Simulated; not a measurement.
Kinetic energies: the exact non-interacting value of the Kohn-Sham orbitals and orbital-free approximations, in hartree. Species: I2+ [Kr] 4d10 5s2 5p3; Rn [Rn]; Tl3+ [Xe] 4f14 5d10. All-electron calculation, non-relativistic Kohn-Sham, LDA (Slater exchange, Perdew-Wang correlation), spin-polarised, spherical densities, point nucleus. Program: a radial shooting solver on a logarithmic mesh with Libxc functionals. Every spin shell is full or empty, so the densities are truly spherical. Functionals are evaluated on that one density, not self-consistently.

functional	I2+	Rn	Tl3+
exact	6910.06	21854.7	18948.9
Thomas-Fermi	6549.8	20872	18077
von Weizsacker	2815.3	7544.4	6676.6
TF + vW	9365.1	28417	24754
TF + vW/9	6862.6	21710	18819
TF + vW/5	7112.9	22381	19413
LC94	6913.8	21862	18952
APBEK	6917.3	21867	18957
revAPBEK	6929.2	21896	18983
Perdew 92	6863.2	21712	18821
Thakkar	6868.2	21682	18800
Pearson	6846.9	21679	18790
LKT	8204.4	25237	21947
PG1	7925.6	24489	21286
DePristo-Kress	6902.1	21813	18911
Ernzerhof	6881.1	21754	18859

Run times: 3 timed runs behind this took 0.24 to 0.31 s of wall time each, on one thread (processor not recorded).
